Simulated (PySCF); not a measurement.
Isomers of C3H12GeSi, from PBE0-D3(BJ)/def2-SVP geometry optimisation, gas phase in PySCF 2.14.0. One conformer each, no zero-point energy, no frequencies.

Question: Which is lower in electronic energy at this level?
A. `[CH3][Ge]([CH3])([CH3])[SiH3]` (Ge(SiH3)Me3): A = 2839, B = 1760, C = 1758 MHz, dipole 1.17 D
B. `[CH3:1][CH2:2][Ge@H:3]([CH3:4])[SiH3:5]` with C1–C2–Ge3–C4 63°: A = 2616, B = 1881, C = 1409 MHz, dipole 1.10 D

Answer: A. That is Ge(SiH3)Me3, `[CH3][Ge]([CH3])([CH3])[SiH3]`, 7.3 kcal/mol below the other.

```csv
SMILES,mapped SMILES,E (Eh),relative (kcal/mol),relative (kJ/mol),dipole (D)
[CH3][Ge]([CH3])([CH3])[SiH3],–,-2487.09059,0.0,0.0,1.17
C[CH2][Ge@H]([CH3])[SiH3],[CH3:1][CH2:2][Ge@H:3]([CH3:4])[SiH3:5],-2487.07893,7.3,30.6,1.10
```

Of two timed runs behind this (PBE0-D3(BJ)/def2-SVP geometry optimisation), the shorter took 37 s of wall time and the longer 44 s, on one thread of AMD EPYC 9R45 (where recorded). Some shared hosts.
